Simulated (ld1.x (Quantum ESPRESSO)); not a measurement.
**Building the PAW potential for actinium (Ac) (LDA (PZ), scalar-relativistic).**

actinium (Ac), PAW, made with ld1.x (Quantum ESPRESSO) 7.5 (LDA (PZ), scalar-relativistic). Core [Xe] 4f14 5d10, reference 5f1 6s2 6p6 6d0 7s2 7p0. Waves: 6s (bound): rcut 2.80, rcutus 3.10 bohr; 7s (bound): rcut 2.80, rcutus 3.10 bohr; 6p (bound): rcut 2.55, rcutus 2.80 bohr; 7p (bound, empty): rcut 2.55, rcutus 2.80 bohr; 6d (bound, empty): rcut 3.30, rcutus 4.00 bohr; 6d channel at 0.1 Ry: rcut 3.30, rcutus 4.00 bohr; 5f (bound): rcut 2.10, rcutus 2.60 bohr; 5f channel at 1.15 Ry: rcut 2.10, rcutus 2.60 bohr. Local part: all-electron potential smoothed inside 3.05 bohr (lloc = -1). Core correction: Bessel-smoothed model core inside 1.30 bohr. Augmentation charge: PSQ, inside the norm-conserving radii.

All-electron outer shells of the reference configuration (LDA (PZ), scalar-relativistic, ld1.x):

| shell | level (eV) | outermost node (bohr) | outermost maximum (bohr) |
| --- | --- | --- | --- |
| 5p | -174.11 | 0.43 | 0.75 |
| 5d | -79.31 | 0.45 | 0.86 |
| 6s | -40.68 | 0.84 | 1.47 |
| 6p | -20.46 | 0.95 | 1.75 |
| 7s | -4.92 | 1.91 | 3.76 |
| 6d | -3.13 | 1.18 | 2.72 |
| 7p | -2.04 | 2.42 | 5.20 |
| 5f | -0.23 | 0.47 | 1.28 |

What the tests gave:

* Configuration tests: the test run stopped at the reference configuration (problems with find_qi)
* Lowest eigenvalue of the overlap operator: -0.62 (p channel); it is negative, so in a basis up to 400 Ry S is not positive definite and the file is unfit for use
* Density cutoff estimated by the generator: 137 Ry

The ghost test of this file was not conclusive. Its overlap operator is not positive definite in a basis up to 400 Ry (lowest eigenvalue p -0.62), so the file is unfit for use: the generalised eigenproblem breaks down once the basis is large enough, and its test numbers describe a broken file.

Generation and tests took about 4.9 s on one core of a shared server CPU.
